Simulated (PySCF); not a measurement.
The aim was a calculation of H$_{12}$CrO$_{6}$, charge +3, quartet, geometry from GFN2-xTB (such geometries of metal compounds can be far from the true shape) with CASSCF(9,7)/STO-3G in PySCF.

Here is a job for PySCF.
```python
from pyscf import gto, scf, mcscf
import numpy

mol = gto.Mole()
mol.atom = '''
    Cr    0.00000000   -0.00000000    0.00000000
    O    -0.70752631    1.71776560   -0.96099532
    H    -1.51660669    1.80148512   -1.49585297
    H    -0.29637533    2.60015775   -0.96662397
    O     1.64509553    1.07675710    0.71349769
    H     1.70692071    1.57036233    1.55029172
    H     2.50851068    1.18874533    0.27799150
    O     1.08069021   -0.51448967   -1.71529390
    H     1.64699287   -1.29623698   -1.84125086
    H     1.12219308   -0.02210341   -2.55405848
    O    -1.08069021    0.51448967    1.71529390
    H    -1.64699287    1.29623698    1.84125086
    H    -1.12219308    0.02210341    2.55405848
    O    -1.64509553   -1.07675710   -0.71349769
    H    -1.70692071   -1.57036233   -1.55029172
    H    -2.50851068   -1.18874533   -0.27799150
    O     0.70752631   -1.71776560    0.96099532
    H     0.29637533   -2.60015775    0.96662397
    H     1.51660669   -1.80148512    1.49585297
'''
mol.basis = 'sto-3g'
mol.charge = 3
mol.spin = 3
mol.verbose = 4
mol.build()

mf = scf.ROHF(mol)
mf.kernel()
mc = mcscf.CASSCF(mf, 7, 9)
mc.fix_spin_(ss=3.75)
mc.max_cycle_macro = 1
mc.kernel()
occ = numpy.linalg.eigvalsh(mc.fcisolver.make_rdm1(mc.ci, mc.ncas, mc.nelecas))[::-1]
ss = mc.fcisolver.spin_square(mc.ci, mc.ncas, mc.nelecas)[0]
print('natural occupations', occ.round(4), ' <S^2>', round(ss, 4))
```

Output, abridged:

```
CAS (6e+3e, 7o), ncore = 36, nvir = 17
max_cycle_macro = 1
max_cycle_micro = 4
conv_tol = 1e-07
conv_tol_grad = None
orbital rotation max_stepsize = 0.02
orbital rotation threshold for CI restart = 0.01
augmented hessian ah_max_cycle = 30
augmented hessian ah_conv_tol = 1e-12
augmented hessian ah_linear dependence = 1e-14
augmented hessian ah_level shift = 1e-08
augmented hessian ah_start_tol = 2.5
augmented hessian ah_start_cycle = 3
augmented hessian ah_grad_trust_region = 3
kf_trust_region = 3
kf_interval = 4
ci_response_space = 4
ci_grad_trust_region = 3
with_dep4 0
natorb = False
canonicalization = True
sorting_mo_energy = False
ao2mo_level = 2
internal_rotation = False
******** <class 'pyscf.fci.addons.SpinPenaltyFCISolver'> ********
max. cycles = 50
conv_tol = 1e-08
davidson only = True
linear dependence = 1e-12
level shift = 0.001
max iter space = 12
nroots = 1
pspace_size = 400
spin = None
CASCI E = -1481.88742532935  S^2 = 3.7500000
Set conv_tol_grad to 0.000316228
macro iter   1 (  6 JK    1 micro), CASSCF E = -1481.88742791241  dE = -2.58305727e-06  S^2 = 3.7500000
               |grad[o]|=5.34e-05  |grad[c]|=0.00107  |ddm|=0.000109  |maxRot[o]|=0.0663
1-step CASSCF not converged,   1 macro (  6 JK   1 micro) steps
CASSCF canonicalization
Density matrix diagonal elements [1.99999259e+00 1.99999054e+00 1.99998640e+00 1.00000031e+00
 9.99998084e-01 9.99991932e-01 4.01386427e-05]
CASSCF energy = -1481.88742791241
CASCI E = -1481.88742791241  E(CI) = -19.4456923709847  S^2 = 3.7500000
natural occupations [2. 2. 2. 1. 1. 1. 0.]  <S^2> 3.75
```

**Question.** Find the mistake and give the fix.

**Answer.** max_cycle_macro is too small. The run doesn't converge: `1-step CASSCF not converged,   1 macro (  6 JK   1 micro) steps`. Mend: leave the default.
```diff
 mc.fix_spin_(ss=3.75)
-mc.max_cycle_macro = 1
 mc.kernel()
```
The mended run converges to -1481.91719 Eh.
